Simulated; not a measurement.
Reactions of ClH4N2Sc (`[NH2][Sc]([NH2])[Cl]`).

Computed with an electronic-structure code on PBE0-D4/def2-TZVP structures; ΔE is electronic, products minus reactants. CCSD(T)/CBS is the MP2 limit (def2-TZVPP, def2-QZVPP) plus CCSD(T) − MP2 in def2-TZVPP, frozen cores. This one scheme is used for every species. Functionals use def2-TZVPP. B3LYP here is the variant with VWN-RPA as its local correlation; programs differ in this. def2 core potentials past Kr. For Br, Sc, Sn, V outer-core shells are correlated without core-valence functions, which leaves a few kJ/mol of doubt a bond. Scalar relativity is left out up to krypton. Each species was taken in one conformer, which may not be the lowest.

```tsv
reaction	B3LYP-D4 (kJ/mol)	CCSD(T)/CBS(def2) (kJ/mol)
`[NH2][Sc]([NH2])[Cl]` + CH₄ → `[CH3][Sc]([NH2])[NH2]` + HCl	261	254
`[NH2][Sc]([NH2])[Cl]` + H₂O → `[NH2][Sc]([OH])[Cl]` + NH₃	-75	-74
`[NH2][Sc]([NH2])[Cl]` + `OB1CC1Br` → `[NH2][Sc]([OH])[Cl]` + `NB1CC1Br`	-81	-81
`[NH2][Sc]([NH2])[Cl]` + `CNC` → `C[N](C)[Sc]([NH2])[NH2]` + HCl	130	128
`[NH2][Sc]([NH2])[Cl]` + H₂O → `[NH2][Sc]([NH2])[OH]` + HCl	55	55
`[NH2][Sc]([NH2])[Cl]` + H–F → `[NH2][Sc]([NH2])[F]` + HCl	-8	2
`[NH2][Sc]([NH2])[Cl]` + `Cl[SiH2][O][SnH3]` → `[NH2][Sc]([Cl])[Cl]` + `N[SiH2][O][SnH3]`	-67	-67
`[NH2][Sc]([NH2])[Cl]` + `C[N](C)[V]([OH])([Cl])=[N]C(C)(C)C` → `C[N](C)[Sc]([NH2])[NH2]` + `CC(C)(C)[N]=[V]([OH])([Cl])[Cl]`	74	85
`[NH2][Sc]([NH2])[Cl]` + `O[SiH2]B(F)F` → `[NH2][Sc]([NH2])[F]` + `O[SiH2]B(F)Cl`	55	58
`[NH2][Sc]([NH2])[Cl]` + `O[SiH](O)[SiH3]` → `[NH2][Sc]([NH2])[OH]` + `O[SiH]([SiH3])Cl`	53	50
```

Largest T1 diagnostic: 0.025, for `CC(C)(C)[N]=[V]([OH])([Cl])[Cl]`, so its coupled-cluster energy is less sure.

Wall-clock times of runs on species here (2 to 27 atoms): PBE0-D4/def2-TZVPP single point (23 runs), 0.15 to 7.5 s each on 2 to 11 threads, plus one NVIDIA H100 GPU for 3 of the runs; CCSD(T)/def2-TZVPP single point (23 runs), 0.25 s to 4.1 min each on 2 to 11 threads, plus one NVIDIA H100 GPU for 4 of the runs. They ran on various AMD EPYC, Arm Neoverse and Intel Xeon processors (where recorded). Some hosts and some GPUs were shared, so the times are rough. The program was a development build.
